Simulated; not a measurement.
Born–Oppenheimer molecular dynamics of C2H8BClN2 (14 atoms, charge 0, multiplicity 1). It starts from a rough guess of a transition structure, not a stationary point.

All numbers below come from UKS PBE-D4/STO-3G.

| Property | Result |
| --- | --- |
| ensemble | NVE (velocity Verlet) |
| time step | 0.5 fs |
| steps asked | 150 |
| starting velocities drawn for | 100 K |
| seed | 28842 |

Frames 5 fs apart, positions in Å, forces in eV/Å.

Velocities at 5.0 fs (Å/ps):

```
B 17.60 2.25 5.83
N -5.24 1.70 -0.41
N -0.17 2.11 1.28
C -6.02 -1.44 0.12
C 2.07 -4.00 -8.24
H -25.93 -20.85 -8.44
Cl -1.23 1.37 0.39
H -10.41 -13.53 8.79
H 5.09 11.44 4.78
H -3.16 -1.15 -3.58
H 7.67 -8.92 7.08
H -0.19 -3.96 -0.57
H 3.87 -12.18 -7.34
H -0.37 -11.22 7.66
```

```xyz
14
Properties=species:S:1:pos:R:3:forces:R:3 time_fs=5.0 energy_less_start_eV=-0.275 T=277
B 0.150 0.908 0.294 2.81 0.54 1.35
N 1.867 1.070 0.041 -0.29 0.99 1.44
N -0.398 -0.365 0.301 1.73 0.56 -0.73
C -1.492 -1.166 0.740 -1.97 -1.08 0.82
C 0.117 -0.405 -1.097 0.86 -0.74 -1.50
H 1.260 0.279 -0.906 -0.75 -0.73 -0.82
Cl -0.672 2.439 0.532 -0.79 1.52 0.39
H 2.136 2.132 -0.162 -0.60 -1.76 0.35
H 2.536 0.791 0.906 -1.63 0.53 -1.53
H -1.625 -0.962 1.845 -0.21 -0.45 -0.70
H -2.470 -0.957 0.187 0.67 0.00 0.51
H -1.246 -2.257 0.546 -0.20 0.63 0.40
H 0.493 -1.439 -1.356 -0.35 0.47 -0.10
H -0.674 -0.038 -1.819 0.72 -0.48 0.12
14
Properties=species:S:1:pos:R:3:forces:R:3 time_fs=10.0 energy_less_start_eV=-1.314 T=946
B 0.264 0.926 0.343 1.34 0.66 2.25
N 1.832 1.077 0.050 -3.78 -0.12 -1.02
N -0.382 -0.348 0.299 2.09 0.69 -1.32
C -1.528 -1.181 0.747 0.90 1.00 -0.36
C 0.137 -0.442 -1.146 -2.35 -3.71 -0.15
H 1.047 0.106 -1.081 1.79 1.23 -1.08
Cl -0.680 2.450 0.535 -0.21 0.70 0.28
H 2.052 2.062 -0.123 0.09 1.68 -0.41
H 2.419 0.865 0.835 1.39 -1.16 2.40
H -1.670 -1.004 1.811 -0.21 0.11 0.85
H -2.461 -0.975 0.216 -0.74 0.30 -0.46
H -1.264 -2.229 0.583 0.13 -0.77 -0.06
H 0.458 -1.458 -1.401 -0.28 -0.92 -0.18
H -0.645 -0.107 -1.831 -0.16 0.31 -0.75
14
Properties=species:S:1:pos:R:3:forces:R:3 time_fs=15.0 energy_less_start_eV=-1.777 T=1245
B 0.397 0.954 0.436 -4.63 -0.73 0.82
N 1.761 1.088 0.062 3.22 1.79 2.42
N -0.331 -0.321 0.274 1.46 -0.04 -1.44
C -1.554 -1.182 0.751 0.90 0.98 -0.08
C 0.124 -0.539 -1.203 0.77 -0.42 -1.75
H 1.089 0.100 -1.476 -2.03 -1.76 1.11
Cl -0.690 2.466 0.540 0.41 0.05 0.44
H 1.960 2.150 -0.119 0.13 -1.29 0.47
H 2.378 0.803 0.962 -0.84 0.52 -2.24
H -1.747 -1.038 1.861 0.36 0.26 -0.89
H -2.525 -0.948 0.194 0.99 -0.16 0.30
H -1.277 -2.278 0.621 -0.26 0.90 -0.19
H 0.345 -1.613 -1.467 -0.26 0.35 0.39
H -0.625 -0.149 -1.954 -0.23 -0.46 0.65
14
Properties=species:S:1:pos:R:3:forces:R:3 time_fs=20.0 energy_less_start_eV=-1.864 T=1300
B 0.434 0.968 0.546 -6.34 -1.17 -1.18
N 1.725 1.123 0.100 0.80 1.38 -1.17
N -0.258 -0.296 0.226 -0.40 -1.57 -0.85
C -1.556 -1.159 0.750 2.99 2.24 -1.24
C 0.105 -0.657 -1.283 -2.69 -0.83 1.60
H 0.937 -0.130 -1.673 2.27 0.73 0.25
Cl -0.697 2.483 0.549 0.57 -0.26 0.77
H 1.927 2.124 -0.051 0.77 0.95 -0.08
H 2.323 0.760 0.812 2.76 -1.29 1.39
H -1.759 -1.001 1.807 0.19 0.52 0.81
H -2.458 -0.928 0.185 -0.58 0.42 -0.63
H -1.321 -2.215 0.610 0.35 -0.72 -0.23
H 0.188 -1.746 -1.465 0.18 -0.17 0.25
H -0.678 -0.273 -1.968 -0.87 -0.23 0.30
14
Properties=species:S:1:pos:R:3:forces:R:3 time_fs=25.0 energy_less_start_eV=-2.275 T=1565
B 0.348 0.959 0.631 0.43 0.01 -3.33
N 1.722 1.175 0.141 1.93 -0.26 2.30
N -0.191 -0.298 0.164 -2.29 -2.76 0.14
C -1.506 -1.098 0.728 1.44 1.15 -1.32
C 0.049 -0.782 -1.341 1.13 1.16 1.45
H 1.066 -0.329 -1.761 -2.37 -0.81 0.94
Cl -0.701 2.498 0.562 0.07 -0.25 0.93
H 2.033 2.200 0.029 -0.18 -0.79 0.37
H 2.564 0.614 0.666 -2.26 1.32 -1.61
H -1.708 -0.868 1.821 0.39 -0.10 -0.96
H -2.425 -0.840 0.101 0.80 0.02 0.60
H -1.316 -2.208 0.565 -0.01 0.94 0.41
H 0.062 -1.901 -1.395 0.27 0.24 0.22
H -0.869 -0.452 -1.903 0.64 0.13 -0.13
14
Properties=species:S:1:pos:R:3:forces:R:3 time_fs=30.0 energy_less_start_eV=-2.505 T=1712
B 0.265 0.948 0.642 4.40 0.08 -4.72
N 1.734 1.228 0.213 -3.99 1.06 1.33
N -0.160 -0.342 0.104 -1.59 -1.00 0.85
C -1.423 -1.010 0.679 1.43 0.92 -0.99
C -0.005 -0.896 -1.360 -1.62 -0.47 3.59
H 0.935 -0.575 -1.737 1.37 1.00 -1.23
Cl -0.704 2.511 0.582 -0.25 -0.36 0.95
H 2.130 2.198 0.182 -0.37 0.31 0.19
H 2.527 0.595 0.267 0.89 -1.69 0.19
H -1.582 -0.732 1.716 -0.01 0.25 0.83
H -2.296 -0.724 0.091 -0.86 0.22 -0.40
H -1.296 -2.088 0.590 0.00 -0.86 0.14
H -0.004 -2.014 -1.284 0.08 0.29 -0.05
H -0.949 -0.605 -1.874 0.52 0.26 -0.67
14
Properties=species:S:1:pos:R:3:forces:R:3 time_fs=35.0 energy_less_start_eV=-2.645 T=1803
B 0.271 0.939 0.552 3.46 0.63 -3.81
N 1.704 1.280 0.306 -0.51 -3.07 -0.23
N -0.151 -0.402 0.055 2.34 2.37 -0.38
C -1.325 -0.910 0.617 -4.28 -1.82 2.64
C -0.073 -1.007 -1.321 3.27 1.55 -1.17
H 0.915 -0.687 -1.895 -1.91 -0.61 1.31
Cl -0.709 2.521 0.608 -0.19 -0.94 0.80
H 2.145 2.237 0.369 -0.26 -0.31 -0.05
H 2.412 0.478 -0.077 -1.87 2.33 1.28
H -1.444 -0.565 1.688 -0.02 -0.17 -0.69
H -2.267 -0.589 0.053 0.52 -0.47 0.47
H -1.292 -2.051 0.657 -0.27 0.89 -0.13
H -0.051 -2.103 -1.177 -0.13 -0.28 -0.26
H -0.924 -0.705 -1.978 -0.16 -0.11 0.22
14
Properties=species:S:1:pos:R:3:forces:R:3 time_fs=40.0 energy_less_start_eV=-2.525 T=1724
B 0.343 0.945 0.382 -3.20 1.00 -0.61
N 1.656 1.296 0.404 1.21 0.08 0.17
N -0.107 -0.425 0.001 2.47 2.52 -0.77
C -1.298 -0.837 0.601 -2.90 -0.50 2.68
C -0.102 -1.099 -1.293 0.07 -0.74 -1.72
H 0.741 -0.840 -1.897 2.01 0.15 -0.48
Cl -0.714 2.526 0.639 0.01 -1.63 0.35
H 2.103 2.230 0.554 -0.22 -0.08 -0.34
H 2.070 0.659 -0.268 2.52 -0.93 -0.63
H -1.325 -0.413 1.599 -0.49 0.23 1.01
H -2.201 -0.528 0.074 -0.93 0.29 -0.48
H -1.337 -1.920 0.702 -0.04 -1.00 0.09
H -0.123 -2.218 -1.129 0.01 0.71 -0.21
H -0.918 -0.828 -2.024 -0.52 -0.12 0.94
14
Properties=species:S:1:pos:R:3:forces:R:3 time_fs=45.0 energy_less_start_eV=-2.419 T=1657
B 0.355 0.972 0.193 -4.04 1.35 1.10
N 1.634 1.299 0.491 4.55 -1.62 -3.08
N -0.029 -0.409 -0.062 -2.12 -0.24 0.81
C -1.331 -0.775 0.637 -0.47 0.40 0.84
C -0.117 -1.194 -1.301 2.89 0.89 -2.73
H 0.852 -1.003 -1.939 -1.86 -0.44 0.87
Cl -0.720 2.519 0.673 -0.05 -1.66 -0.31
H 2.026 2.249 0.666 -0.19 0.56 -0.22
H 2.141 0.797 -0.372 0.62 0.81 2.49
H -1.310 -0.251 1.636 -0.42 -0.59 -0.50
H -2.247 -0.440 0.046 0.70 -0.21 0.51
H -1.392 -1.905 0.761 0.16 0.99 0.06
H -0.194 -2.269 -1.104 0.28 -0.65 0.49
H -1.022 -0.961 -1.899 -0.07 0.40 -0.32
14
Properties=species:S:1:pos:R:3:forces:R:3 time_fs=50.0 energy_less_start_eV=-2.414 T=1652
B 0.291 1.028 0.030 2.52 0.82 2.52
N 1.674 1.287 0.539 -0.48 1.79 -1.57
N 0.019 -0.395 -0.115 -3.74 -0.98 1.16
C -1.371 -0.705 0.688 2.30 0.70 -1.45
C -0.100 -1.282 -1.346 -1.97 -0.65 1.70
H 0.797 -1.199 -1.938 0.72 0.37 -1.23
Cl -0.726 2.501 0.705 -0.13 -1.35 -0.76
H 1.874 2.330 0.725 -0.41 -0.60 -0.04
H 2.477 1.020 -0.095 0.14 -0.87 0.13
H -1.385 -0.177 1.641 0.18 0.33 0.60
H -2.216 -0.373 0.083 -0.68 0.15 -0.42
H -1.418 -1.782 0.841 -0.01 -0.75 0.16
H -0.201 -2.376 -1.006 0.32 1.24 -0.21
H -1.107 -1.033 -1.816 1.23 -0.21 -0.60
14
Properties=species:S:1:pos:R:3:forces:R:3 time_fs=55.0 energy_less_start_eV=-1.485 T=1055
B 0.274 1.097 -0.079 4.48 -2.00 2.96
N 1.714 1.299 0.558 -1.36 1.28 -2.08
N 0.005 -0.393 -0.148 -2.88 0.72 0.70
C -1.375 -0.623 0.716 0.75 -0.68 -1.28
C -0.100 -1.370 -1.370 2.09 2.18 0.12
H 0.791 -1.339 -2.126 -1.32 0.30 1.62
Cl -0.733 2.474 0.731 -0.05 -0.84 -0.94
H 1.676 2.338 0.780 0.88 0.07 0.24
H 2.762 1.076 0.231 -2.48 -0.02 0.07
H -1.422 -0.071 1.698 0.60 -0.09 -0.82
H -2.259 -0.304 0.085 0.43 -0.35 0.47
H -1.441 -1.734 0.944 0.02 0.87 -0.34
H -0.148 -2.342 -0.902 -0.16 -1.28 0.14
H -1.018 -1.128 -1.893 -0.99 -0.16 -0.84
14
Properties=species:S:1:pos:R:3:forces:R:3 time_fs=60.0 energy_less_start_eV=-1.575 T=1112
B 0.350 1.126 -0.121 2.81 -3.01 3.54
N 1.717 1.338 0.543 -3.12 1.84 -1.38
N -0.057 -0.381 -0.171 -1.07 1.20 -0.71
C -1.359 -0.550 0.714 0.95 -0.42 -1.71
C -0.092 -1.427 -1.378 -2.54 0.51 1.51
H 0.708 -1.391 -2.115 1.49 0.40 0.22
Cl -0.741 2.442 0.751 0.28 -0.60 -1.24
H 1.649 2.332 0.885 0.70 0.12 0.22
H 2.728 1.052 0.563 -0.27 -0.79 -0.83
H -1.329 0.045 1.635 0.41 0.39 0.14
H -2.262 -0.285 0.148 -0.47 0.26 -0.24
H -1.458 -1.602 0.993 0.16 -0.74 0.09
H -0.121 -2.447 -0.837 -0.06 1.22 -1.11
H -1.015 -1.283 -2.075 0.75 -0.36 1.50
```

Of the whole run (75 fs, mean temperature of the second half 1349 K): The conserved energy stayed within 0.51 meV per atom of its start (net change -0.32 meV per atom), so the integration is sound. The system heated up, since it started high on the potential surface and ran downhill. A run of 0.075 ps of so small a system gives no equilibrium averages. The orbitals stay closed-shell, which can raise the energy where a bond breaks towards radicals; this wasn't checked here. Limits of this set-up: minimal basis.

The run took 11 min on 1 thread of Arm Neoverse V2, on a shared host, peak memory 0.13 GiB.
